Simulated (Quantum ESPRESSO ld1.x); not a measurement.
Values are calculated unless marked as measured or tabulated.
Problem. U, 92 electrons, occupied as [Rn] 5f3 6d1 7s2 (the NIST ground configuration). Code: ld1.x of Quantum ESPRESSO 7.5. Model: Dirac Kohn-Sham, BLYP, spin-unpolarised, spherical densities, point nucleus; open shells fill j = l - 1/2 first. Some entries of the table are withheld. Estimate them.

| orbital | occ. | eigenvalue (eV) | <r> (bohr) |
|---|---|---|---|
| 1s1/2 | 2 | -115844 | 0.01364 |
| 2s1/2 | 2 | -21633.4 | 0.05648 |
| 2p1/2 | 2 | -20855.1 | 0.04576 |
| 2p3/2 | 4 | -17024.3 | 0.05599 |
| 3s1/2 | 2 | -5459.58 | 0.1471 |
| 3p1/2 | 2 | -5107.07 | 0.1382 |
| 3p3/2 | 4 | -4224.40 | 0.1566 |
| 3d3/2 | 4 | (1) | 0.1351 |
| 3d5/2 | 6 | (2) | 0.1405 |
| 4s1/2 | 2 | -1390.07 | 0.3199 |
| 4p1/2 | 2 | -1231.51 | 0.3183 |
| 4p3/2 | 4 | -1001.38 | 0.3549 |
| 4d3/2 | 4 | -749.511 | 0.3517 |
| 4d5/2 | 6 | -707.223 | 0.3626 |
| 4f5/2 | 6 | -376.247 | 0.3521 |
| 4f7/2 | 8 | -365.233 | 0.3575 |
| 5s1/2 | 2 | -308.063 | 0.6675 |
| 5p1/2 | 2 | -246.617 | 0.6948 |
| 5p3/2 | 4 | -192.168 | 0.7742 |
| 5d3/2 | 4 | -102.519 | 0.8686 |
| 5d5/2 | 6 | -94.4618 | 0.8969 |
| 6s1/2 | 2 | -47.0948 | 1.475 |
| 6p1/2 | 2 | -29.4184 | 1.654 |
| 6p3/2 | 4 | -20.5789 | 1.899 |
| 7s1/2 | 2 | -4.0336 | 4.094 |
| 5f5/2 | 3 | -3.1261 | 1.495 |
| 6d3/2 | 1 | -2.3547 | 3.212 |
| 5f7/2 | 0 | -2.3094 | 1.556 |
| 6d5/2 | 0 | -1.8808 | 3.456 |

Solution. 
(1) 3d3/2 eigenvalue (eV): -3668.39
(2) 3d5/2 eigenvalue (eV): -3489.43

The calculation behind this took 2 s on one thread (processor not recorded).
